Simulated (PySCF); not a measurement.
## Substituent effects on chemical shifts

Parent skeleton `[CH3:1][O:2][CH2:3][SiH2:4][SH:5]`; one hydrogen on atom 5 is replaced by X. Hydrogens on one atom are averaged.

Level of theory: coordinates at the GFN2-xTB level, NMR shieldings at PBE0/pcSseg-1/GIAO, in PySCF 2.14.0 with density-fitted response routines (rapidly exchanging positions averaged, no solvent, relativity neglected, a single conformation).

References, each an isolated molecule treated in the same way: 13C and 29Si and 1H against TMS; 17O against H2O; 33S vs CS2.

Parent (X = H): C1 65.4, O2 3.3, C3 65.3, Si4 -31.8, S5 -299.8, H(C1) 3.55, H(C3) 3.18, H(Si4) 4.79 ppm. Effects are Δδ = δ(X) − δ(H), positive for deshielding.

**Question.** Order these by the shift of S5, most shielded first.
A. X = vinyl
B. X = iPr
C. X = CH3
D. X = cPr
E. X = tBu
F. X = C2H5

**Answer.** C (+64.0 ppm), F (+137.8 ppm), D (+162.1 ppm), B (+195.7 ppm), A (+233.4 ppm), E (+235.2 ppm).

Experimental scales use liquid or dissolved standards, which lie at an offset from isolated H2O (liquid H2O: subtract about 36 ppm).

Time and hardware: 7 timed runs behind this (PBE0/pcSseg-1 NMR shielding; inputs of 13 to 25 atoms) needed 33 to 68 s of wall time each (median 50 s), on one thread of Arm Neoverse N1 or Arm Neoverse V1. The hosts were shared with other jobs.
